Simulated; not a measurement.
Reaction (cleavage of the Si–B bond): `OB(S)[SiH2][SiH3]` + `BNC` → `BN(C)[SiH2][SiH3]` + `OBS`

Gas-phase electronic energies from the program, PBE0-D4/def2-TZVP geometries. CCSD(T)/CBS adds triple-zeta CCSD(T) − MP2 to the extrapolated MP2 energy (def2 sets, frozen cores). Functionals use def2-TZVPP. Each species was taken in one conformer, which may not be the lowest.

```json
{"level": "ωB97M-V", "ΔE (kJ/mol)": "-47.6"}
{"level": "PBE0", "ΔE (kJ/mol)": "-31.2"}
```

Q: What does CCSD(T)/CBS give? (An estimate is asked.)

A: The calculation gave: -46.6 kJ/mol. The listed levels differ from it by -1.0, 15.4 kJ/mol.

Largest T1 diagnostic among the species: 0.014.

From PBE to PBE0 (25 % exact exchange), in def2-TZVPP and without D4, ΔE moves by −6.4 kJ/mol. The D4 term adds −4.2 kJ/mol with B3LYP and −2.1 kJ/mol with PBE0; it sums over pairs of atoms, weighted by their polarisabilities, and B3LYP, whose exchange is more repulsive, gets the larger term.

B3LYP here is the variant with VWN-RPA as its local correlation; programs differ in this.

CCSD(T)/CBS has its own doubt, a few kJ/mol and more with outer-core shells, so smaller differences from it don't rank the levels.

Wall-clock times of runs on species here (6 to 15 atoms): PBE0-D4/def2-TZVPP single point (4 runs), 0.85 to 4.6 s each; CCSD(T)/def2-TZVPP single point (4 runs), 6 s to 18 min each. They ran on 2 to 4 threads of various Arm Neoverse and Intel Xeon processors (where recorded). Some hosts were shared with other jobs. The program was a development build.
